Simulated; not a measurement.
C2H8N2Si can be A, `CN(C)[Si]N`, or B, `NC/N=C/[SiH3]`.

Calculated with an electronic-structure code (gas phase, PBE0-D4/def2-TZVP geometries, no zero-point term in ΔE). CCSD(T)/CBS adds triple-zeta CCSD(T) − MP2 to the extrapolated MP2 energy (def2 sets, frozen cores). Functionals use def2-TZVPP. B3LYP here is the variant with VWN-RPA as its local correlation; programs differ in this. Each species was taken in one conformer, which may not be the lowest.

A:

Z-matrix (Å, degrees):
```
C
N 1 1.440
H 1 1.098 2 110.7
H 1 1.098 2 111.7 3 119.6
H 1 1.090 2 111.6 3 -119.3
C 2 1.445 1 112.4 3 -52.6
Si 2 1.725 1 130.1 3 128.5
H 6 1.098 2 111.5 1 -60.7
H 6 1.093 2 110.0 1 179.5
H 6 1.098 2 111.3 1 59.6
N 7 1.718 2 102.8 1 2.9
H 11 1.007 7 118.5 2 -178.1
H 11 1.008 7 129.8 2 4.5
```

B:

Z-matrix (Å, degrees):
```
C
N 1 1.443
N 1 1.448 2 108.4
H 1 1.101 2 112.1 3 120.1
H 1 1.103 2 105.9 3 -122.6
C 2 1.265 1 118.6 3 -127.6
H 3 1.014 1 109.2 2 -55.8
H 3 1.012 1 110.3 2 -174.0
Si 6 1.882 2 120.2 1 -179.2
H 6 1.105 2 120.3 1 1.1
H 9 1.481 6 109.8 2 -1.6
H 9 1.488 6 109.2 2 -123.0
H 9 1.488 6 109.1 2 119.5
```

**Question.** Which is lower in electronic energy at CCSD(T)/CBS, and by how much? (Best estimate.)

**Answer.** The calculation gave: A, by 43.2 kcal/mol.

**Question.** Give E(B) − E(A) in kcal/mol with B3LYP, r2SCAN-D4, PBE-D4, CCSD/def2-TZVPP, PBE0-D4, ωB97M-V, CCSD(T)/def2-TZVPP. (Best estimate.)

**Answer.** The calculation gave: B3LYP 41.5, r2SCAN-D4 42.7, PBE-D4 43.1, CCSD/def2-TZVPP 42.6, PBE0-D4 43.8, ωB97M-V 45.3, CCSD(T)/def2-TZVPP 42.5. None reverses the order clearly.

Largest T1 diagnostic: 0.013.

The D4 term adds +1.9 kcal/mol with B3LYP and +0.9 kcal/mol with PBE0; it sums over pairs of atoms, weighted by their polarisabilities, and B3LYP, whose exchange is more repulsive, gets the larger term. In def2-TZVPP, CCSD(T) changes the Hartree–Fock value by +5.4 kcal/mol (the triples alone add −0.1 kcal/mol) and MP2 changes it by +7.5 kcal/mol.

Wall times of runs on species here (13 atoms): PBE-D4/def2-TZVPP single point (2 runs), 2.8 to 3.2 s each; PBE0-D4/def2-TZVPP single point (2 runs), 3 to 4 s each; B97M-V/def2-TZVPP single point, 13 s; wB97M-V/def2-TZVPP single point (2 runs), 12 to 16 s each; PBE0-D4/def2-TZVP vibrational analysis, 3.4 min; CCSD(T)/def2-TZVPP single point (2 runs), 3.6 to 4.5 min each. They ran on 4 threads of Arm Neoverse V1. The hosts were shared, and the program was a development build.
